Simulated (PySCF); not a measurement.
[Zr(N(CH3)2)3(Br)], neutral singlet in the gas phase. 

Z-matrix (Å, degrees):
```
Zr
N 1 2.0400
C 2 1.4456 1 133.51
H 3 1.1086 2 110.65 1 4.24
H 3 1.1171 4 107.48 2 -122.35
H 3 1.1176 4 107.88 5 -114.84
C 2 1.4523 3 114.03 4 179.13
H 7 1.1157 2 110.79 3 -178.26
H 7 1.1167 8 106.53 2 -122.52
H 7 1.1174 8 106.83 9 -114.82
N 1 2.0401 2 108.57 3 -5.09
C 11 1.4457 1 133.36 2 -122.51
H 12 1.1086 11 110.65 1 4.16
H 12 1.1171 13 107.47 11 -122.34
H 12 1.1176 13 107.88 14 -114.85
C 11 1.4523 12 114.02 13 179.19
H 16 1.1156 11 110.80 12 -178.33
H 16 1.1167 17 106.53 11 -122.52
H 16 1.1174 17 106.85 18 -114.82
N 1 2.0401 2 108.62 3 -122.89
C 20 1.4456 1 133.50 2 -4.62
H 21 1.1086 20 110.65 1 4.26
H 21 1.1171 22 107.48 20 -122.33
H 21 1.1176 22 107.88 23 -114.84
C 20 1.4523 21 114.04 22 179.24
H 25 1.1157 20 110.80 21 -178.34
H 25 1.1167 26 106.53 20 -122.52
H 25 1.1174 26 106.84 27 -114.82
Br 1 2.5859 2 110.34 3 115.97
```
Charge 0, multiplicity 1.

All levels are single points at this geometry (PBE-D3(BJ)/def2-SVP); Pople sets use spherical d functions. Orbital energies aren't observables, and empty levels follow the basis.

HF/6-31G* (LANL2DZ on Zr) in PySCF gives HOMO (eV) = -9.47.

### Question
Estimate the HOMO (eV) from each of these levels: TPSSh-D3(BJ)/def2-TZVP in PySCF; B3LYP/6-31G* (LANL2DZ on Zr) in PySCF; B3LYP/LANL2DZ in PySCF; BP86/6-31G* (LANL2DZ on Zr) in PySCF; M06-2X/6-31G* (LANL2DZ on Zr) in PySCF.

### Answer

```
level                                   HOMO (eV)
--------------------------------------  ---------
TPSSh-D3(BJ)/def2-TZVP in PySCF             -5.82
B3LYP/6-31G* (LANL2DZ on Zr) in PySCF       -6.15
B3LYP/LANL2DZ in PySCF                      -6.05
BP86/6-31G* (LANL2DZ on Zr) in PySCF        -5.22
M06-2X/6-31G* (LANL2DZ on Zr) in PySCF      -7.67
```
